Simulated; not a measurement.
Question: The mean radii <r> (bohr) of the occupied orbitals of an atom or ion are listed with their occupations. All-electron calculation, non-relativistic Kohn-Sham, BLYP, spin-polarised, spherical densities, point nucleus. Program: a radial shooting solver on a logarithmic mesh with Libxc functionals.

orbital  occ.      <r>
1s up       1  0.01425
1s down     1  0.01425
2s up       1  0.05933
2s down     1  0.05933
2p up       3  0.04995
2p down     3  0.04995
3s up       1   0.1461
3s down     1   0.1461
3p up       3   0.1381
3p down     3   0.1381
3d up       5   0.1190
3d down     5   0.1190
4s up       1   0.3042
4s down     1   0.3042
4p up       3   0.3015
4p down     3   0.3015
4d up       5   0.2934
4d down     5   0.2934
4f up       7   0.2727
4f down     7   0.2727
5s up       1   0.6044
5s down     1   0.6044
5p up       3   0.6220
5p down     3   0.6219
5d up       5   0.6667
5d down     5   0.6665
6s up       1    1.330
6s down     1    1.323
5f up       7   0.8167
5f down     7   0.8132
6p up       3    1.467
6p down     3    1.459
6d up       3    1.978
7s up       1    3.173

Name the element and its charge. Open shells, if any, are filled with parallel spins first.

Answer: Z = 106, seaborgium, charge +2: Sg2+ in [Rn] 5f14 6d3 7s1. The 1s radius gives Z: for a bare nucleus <r> = 1.5/Z, 0.01415 bohr for Z = 106, and screening makes it slightly larger (0.01425 here). The occupations add up to 104, and the charge is Z minus that.

Run time: the run behind this needed 0.37 s on one thread (processor not recorded).
